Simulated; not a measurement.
Results of a calculation; reference values are marked as such.
The lawrencium ion Lr2+, configuration [Xe] 4f14 5d10 5f14 6s1.5 6p6 7s1 6d0.5 (fractional occupations, a model configuration).

Level of theory: Dirac Kohn-Sham, PW91, spin-unpolarised, spherical densities, finite nucleus; open shells fill j = l - 1/2 first; Fermi nuclear charge, rms radius 5.95 fm (estimated from 0.836 A^(1/3) + 0.57 fm) (a radial shooting solver on a logarithmic mesh with Libxc functionals).

Energy parts (eV):
total: -1026609.88
kinetic: 1351052.95
electron-nucleus: -2735911.45
Hartree: 374482.97
exchange-correlation: -16234.35

Orbitals (lengths in bohr, moments of r in powers of bohr; r(max) is where P^2 peaks; r(90%) holds 90 % of the orbital's charge):
| orbital | occ. | eigenvalue (eV) | <r> | r(90%) | <r^4> | r(max) | small-component weight |
|---|---|---|---|---|---|---|---|
| 1s1/2 | 2 | -153280.3 | 0.01143 | 0.0215 | 1.047e-07 | 0.006496 | 1.67e-01 |
| 2s1/2 | 2 | -29959.35 | 0.04704 | 0.0752 | 0.00001331 | 0.04045 | 4.03e-02 |
| 2p1/2 | 2 | -29063.26 | 0.03732 | 0.0643 | 7.269e-06 | 0.02771 | 4.06e-02 |
| 2p3/2 | 4 | -22231.67 | 0.04918 | 0.0801 | 0.00001720 | 0.03820 | 3.25e-02 |
| 3s1/2 | 2 | -7836.962 | 0.1234 | 0.183 | 0.0004737 | 0.1151 | 1.40e-02 |
| 3p1/2 | 2 | -7412.887 | 0.1149 | 0.175 | 0.0003908 | 0.1056 | 1.41e-02 |
| 3p3/2 | 4 | -5793.147 | 0.1361 | 0.204 | 0.0007286 | 0.1261 | 1.16e-02 |
| 3d3/2 | 4 | -5126.643 | 0.1165 | 0.181 | 0.0004474 | 0.09606 | 1.15e-02 |
| 3d5/2 | 6 | -4823.055 | 0.1225 | 0.189 | 0.0005292 | 0.1013 | 1.10e-02 |
| 4s1/2 | 2 | -2134.999 | 0.2656 | 0.381 | 0.009119 | 0.2550 | 5.32e-03 |
| 4p1/2 | 2 | -1934.456 | 0.2620 | 0.380 | 0.008985 | 0.2498 | 5.23e-03 |
| 4p3/2 | 4 | -1488.959 | 0.3018 | 0.435 | 0.01552 | 0.2882 | 4.30e-03 |
| 4d3/2 | 4 | -1173.439 | 0.2947 | 0.435 | 0.01527 | 0.2746 | 4.08e-03 |
| 4d5/2 | 6 | -1095.818 | 0.3059 | 0.451 | 0.01757 | 0.2850 | 3.87e-03 |
| 4f5/2 | 6 | -680.0464 | 0.2873 | 0.440 | 0.01575 | 0.2364 | 3.53e-03 |
| 4f7/2 | 8 | -658.1088 | 0.2926 | 0.447 | 0.01682 | 0.2409 | 3.44e-03 |
| 5s1/2 | 2 | -513.3445 | 0.5360 | 0.755 | 0.1443 | 0.5156 | 1.89e-03 |
| 5p1/2 | 2 | -428.6170 | 0.5499 | 0.781 | 0.1639 | 0.5243 | 1.79e-03 |
| 5p3/2 | 4 | -310.2557 | 0.6329 | 0.899 | 0.2878 | 0.5998 | 1.42e-03 |
| 5d3/2 | 4 | -186.4391 | 0.6866 | 0.996 | 0.4290 | 0.6308 | 1.19e-03 |
| 5d5/2 | 6 | -169.1125 | 0.7144 | 1.04 | 0.5045 | 0.6540 | 1.11e-03 |
| 5f5/2 | 6 | -31.6140 | 0.9645 | 1.52 | 2.551 | 0.7552 | 6.45e-04 |
| 5f7/2 | 8 | -28.9210 | 0.9961 | 1.58 | 2.988 | 0.7715 | 6.12e-04 |
| 6s1/2 | 1.5 | -88.6187 | 1.172 | 1.67 | 3.384 | 1.073 | 4.67e-04 |
| 6p1/2 | 2 | -62.5629 | 1.292 | 1.86 | 5.238 | 1.154 | 3.80e-04 |
| 6p3/2 | 4 | -43.6459 | 1.559 | 2.26 | 11.28 | 1.371 | 2.58e-04 |
| 6d3/2 | 0.5 | -17.0622 | 2.282 | 3.47 | 61.71 | 1.836 | 1.13e-04 |
| 6d5/2 | 0 | -15.9121 | 2.417 | 3.67 | 77.27 | 1.946 | 9.91e-05 |
| 7s1/2 | 1 | -18.7374 | 2.953 | 4.23 | 137.8 | 2.636 | 7.26e-05 |

The highest occupied level is 6d3/2 at -17.062 eV. The density falls to 0.001 e/bohr^3 at r = 4.08 bohr. The electron density at the nucleus is 1.574e+07 e/bohr^3.

Run time: the calculation behind this took 0.17 s of wall time on one thread (processor not recorded).
